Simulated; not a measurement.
Task: The mean radii <r> (bohr) of the occupied orbitals of an atom or ion are listed with their occupations. Calculated with a radial shooting solver on a logarithmic mesh with Libxc functionals: scalar-relativistic Kohn-Sham, PBEsol, spin-polarised, spherical densities, finite nucleus; Fermi nuclear charge, rms radius of each element as measured or else 0.836 A^(1/3) + 0.57 fm.

| orbital | occ. | <r> |
|---|---|---|
| 1s down | 1 | 0.01505 |
| 1s up | 1 | 0.01505 |
| 2s up | 1 | 0.06328 |
| 2s down | 1 | 0.06327 |
| 2p up | 3 | 0.05801 |
| 2p down | 3 | 0.05800 |
| 3s up | 1 | 0.1628 |
| 3s down | 1 | 0.1626 |
| 3p up | 3 | 0.1653 |
| 3p down | 3 | 0.1651 |
| 3d up | 5 | 0.1499 |
| 3d down | 5 | 0.1497 |
| 4s up | 1 | 0.3423 |
| 4s down | 1 | 0.3427 |
| 4p up | 3 | 0.3605 |
| 4p down | 3 | 0.3610 |
| 4d up | 5 | 0.3654 |
| 4d down | 5 | 0.3661 |
| 4f up | 5 | 0.3461 |

Name the element and its charge. Open shells, if any, are filled with parallel spins first.

Result: Z = 86, radon, charge +35: Rn35+ in [Kr] 4d10 4f5. The 1s radius gives Z: for a bare nucleus <r> = (2 gamma + 1)/(2Z) with gamma = sqrt(1 - (Z/c)^2), 0.01487 bohr for Z = 86, and screening makes it slightly larger (0.01505 here). The occupations add up to 51, and the charge is Z minus that.

The calculation behind this took 0.33 s on one thread (processor not recorded).
